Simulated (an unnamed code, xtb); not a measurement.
Molecule: AlCl, net charge 0, singlet state. SMILES: [Al][Cl]

Atoms: Al1, Cl2. Bonds: Al1-Cl2.

Optimised bond lengths (Å) and angles (degrees) at several levels: GFN1-xTB with xtb; GFN2-xTB with xtb; r2SCAN/def2-TZVP with the unnamed code.

```csv
coordinate,GFN1-xTB,GFN2-xTB,r2SCAN/def2-TZVP
Al1-Cl2,2.203,2.037,2.145
```
